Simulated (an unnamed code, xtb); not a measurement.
One start relaxed at several levels (xtb for GFN2-xTB, else the unnamed code in def2-TZVP; the unnamed code runs unrestricted): C4H9Si (intended: SMILES C=C[Si](C)C), torsions set: C1-C2-Si3-C4 = 120 deg, C4-Si3-C5-H12 = 180 deg.

```xyz
14

C      0.2765     1.6257    -1.6877
C     -0.6575     1.1990    -0.8263
Si    -0.5784    -0.3773     0.1428
C     -0.6108    -0.1478     2.0328
C      0.7125    -1.6541    -0.4246
H      1.2197     1.1211    -1.8004
H      0.1414     2.5116    -2.2898
H     -1.5853     1.7576    -0.7754
H     -1.1000    -0.9769     2.5351
H      0.4014    -0.0667     2.4296
H     -1.1449     0.7606     2.3009
H      0.6998    -1.7560    -1.5081
H      0.5075    -2.6307     0.0010
H      1.7182    -1.3664    -0.1295
```
Charge 0, spin multiplicity 2.

Bonds are judged by distance (1.2 times the sum of covalent radii, 1.32 for bridging hydrogen, 1.5 where pieces are held stiffly; atoms across a flat four-ring of two O, N, S or halogen bridges, and doubly bridged s-block atoms, are not joined).

The multiplicity alone is fixed; the levels may sit in different spatial states.

| level | first stationary point | lowering from it (kcal/mol) | final structure | point group | C–C bonds (Å) | C–Si bonds (Å) | C–H bonds (Å) | lowest mode (cm⁻¹) | rough cost (core-s, shared machine) |
|---|---|---|---|---|---|---|---|---|---|
| GFN2-xTB | minimum | 0.0 | same bonds | C1 | 1.339 | 1.851 to 1.903 | 1.077 to 1.089 | 82 | - |
| PBE | minimum | 0.0 | same bonds | C1 | 1.350 | 1.850 to 1.889 | 1.094 to 1.103 | 99 | 200 |
| B3LYP (VWN5) | minimum | 0.0 | same bonds | C1 | [?] | [?] | [?] | 99 | 400 |

Task: Estimate the withheld B3LYP (VWN5) entries.

Result: 
- B3LYP (VWN5), C–C bonds (Å): 1.341
- B3LYP (VWN5), C–Si bonds (Å): 1.852 to 1.887
- B3LYP (VWN5), C–H bonds (Å): 1.085 to 1.095

GFN2-xTB: This xTB method has no spin polarisation; the multiplicity only sets the occupations.
PBE, B3LYP (VWN5): At the end point <S²> = 0.76.
